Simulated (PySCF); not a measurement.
Geometry (Å), X unknown:
| atom | x | y | z |
| --- | --- | --- | --- |
| X1 | 0.81 | 0.02 | 0.60 |
| C2 | 0.41 | 0.01 | 2.73 |
| H3 | -0.67 | 0.11 | 2.90 |
| H4 | 0.92 | 0.85 | 3.23 |
| H5 | 0.75 | -0.93 | 3.19 |
| C6 | 2.69 | 0.04 | -0.48 |
| H7 | 2.50 | -0.04 | -1.56 |
| H8 | 3.34 | -0.80 | -0.18 |
| H9 | 3.24 | 0.97 | -0.29 |
| N10 | -0.53 | 1.49 | -0.37 |
| C11 | -1.57 | 1.22 | -1.12 |
| C12 | -2.06 | -0.03 | -1.49 |
| C13 | -1.54 | -1.28 | -1.11 |
| N14 | -0.49 | -1.51 | -0.35 |
| H15 | -0.38 | 2.49 | -0.24 |
| H16 | -2.14 | 2.08 | -1.53 |
| H17 | -2.94 | -0.05 | -2.13 |
| H18 | -2.08 | -2.15 | -1.50 |
| H19 | -0.32 | -2.50 | -0.21 |

Total charge 0, multiplicity 1, PBE0-D3(BJ)/def2-SVP geometry.

GIAO shieldings of the other atoms, PBE0, x2c-TZVPall-2c with free s on X and pcSseg-1 elsewhere, two-component X2C with screened spin–orbit coupling, gas phase (PySCF).

```json
{"atoms": "N10/N14", "spin-free (ppm)": "77.7", "with spin–orbit (ppm)": "77.8"}
{"atoms": "C2/C6", "spin-free (ppm)": "195.6", "with spin–orbit (ppm)": "191.7"}
{"atoms": "C11/C13", "spin-free (ppm)": "16.7", "with spin–orbit (ppm)": "17.7"}
{"atoms": "C12", "spin-free (ppm)": "90.8", "with spin–orbit (ppm)": "90.0"}
{"atoms": "H3/H4/H5/H7/H8/H9", "spin-free (ppm)": "31.57", "with spin–orbit (ppm)": "31.51"}
{"atoms": "H15/H19", "spin-free (ppm)": "25.66", "with spin–orbit (ppm)": "25.65"}
{"atoms": "H16/H18", "spin-free (ppm)": "23.92", "with spin–orbit (ppm)": "23.96"}
{"atoms": "H17", "spin-free (ppm)": "26.88", "with spin–orbit (ppm)": "26.88"}
```

The difference holds spin–orbit coupling.

Task: What is X, and roughly what is its own shielding with spin–orbit coupling?

Result: X is indium (In); σ = 3662 ppm at X1. The compound is SMILES [CH3][In]1([CH3])[NH]C=CC=[NH]->1, C₅H₁₁InN₂.

Cost: of two timed runs behind this (inputs of 19 atoms), the shorter needed 2.5 min of wall time and the longer 6.6 min, on one thread of Arm Neoverse V1. The hosts were shared with other jobs.
